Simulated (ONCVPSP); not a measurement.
## Logarithmic derivatives: fermium (Fm), ONCV

Fm (Z = 100), optimised norm-conserving Vanderbilt (ONCV), made with ONCVPSP 4.0.1 (LDA (Perdew-Zunger), fully relativistic). Core [Xe] 4f14, reference 5d10 5f12 6s2 6p6 7s1.75 7p0.25. Waves: 6s+7s: rc 2.20 bohr, ncon 4, nbas 7, qcut 7 1/bohr, 2 projectors; 6p+7p: rc 2.50 bohr, ncon 5, nbas 8, qcut 4.4 1/bohr, 2 projectors; 5d: rc 0.80 bohr, ncon 4, nbas 8, qcut 10.3 1/bohr, 2 projectors, debl 1.2 Ha; 5f: rc 1.20 bohr, ncon 4, nbas 9, qcut 15.4 1/bohr, 2 projectors, debl 1.9 Ha. Local part: polynomial inside 0.70 bohr (lpopt 5, dvloc0 1 Ha). Core correction: polynomial model core, fcfact 0.45.

Open shells are filled in proportion to 2j + 1.

In the d channel the program set the typed energies aside and used -4.798, 0.250 Ha (j = l + 1/2; the other j can differ).

The phase is arctan(r·R′/R) of the radial function R(r), unwrapped; energies in Ha, scanned from -7 to 5 Ha. A pole is an energy at which the radial function vanishes at the test radius. The pseudo phase is shifted by a multiple of π to meet the all-electron one at the reference energy, and phase errors are pseudo minus all-electron; the curves can meet again beyond the range given. Levels narrower than the energy grid can be missing from the lists of poles. Where the grid stepped over a known ghost or core level, its pole and its step of π were put in at the level’s energy.

Task: For each channel, where are the poles, and over which energies does the pseudopotential scatter like the atom?

Result:

```csv
channel,radius (bohr),reference energy (Ha),"poles, all-electron","poles, pseudo",unbroken range about the reference energy with phases within 0.05 rad,phase error 1 Ha above the reference energy (rad)
s,2.24,-0.17,"-2.08, 3.32","-2.08, -0.40, 3.35",above -0.4,+0.003
p3/2,2.54,-0.04,"-0.55, 3.55","-0.55, 3.18, 4.55",below 3.3,-0.006
p1/2,2.54,-0.06,"-1.25, 2.69","-1.25, 2.62",below 3.7,-0.002
d5/2,0.81,-4.80,4.61,4.60,the whole range,+0.000
d3/2,0.81,-5.33,3.15,3.14,the whole range,+0.000
f7/2,1.22,-0.17,2.02,2.02,the whole range,+0.000
f5/2,1.22,-0.24,1.83,1.83,the whole range,+0.000
```

Note: ghosts flagged at negative energy: s at -963.1 eV, s at -10.9 eV, p3/2 at -534.5 eV, p1/2 at -440.6 eV; GHOST(+) flagged for p3/2 at 104.7 eV. A true bound ghost makes a file unfit for plane-wave use.

Phases in the s channel:

```tsv
E (Ha)	all-electron	pseudo
-6.96	1.422	4.564
-6.32	1.412	4.553
-5.68	1.399	4.540
-5.04	1.382	4.524
-4.40	1.359	4.500
-3.76	1.322	4.463
-3.12	1.244	4.385
-2.48	0.503	3.644
-1.84	-1.703	1.439
-1.20	-1.869	1.272
-0.56	-2.086	1.055
0.08	-2.766	-2.765
0.72	-4.032	-4.029
1.36	-4.435	-4.433
2.00	-4.578	-4.576
2.64	-4.655	-4.653
3.28	-4.709	-4.707
3.92	-4.756	-4.753
4.56	-4.808	-4.804
```

The ONCVPSP run behind this needed 13 s on one thread (processor not recorded).
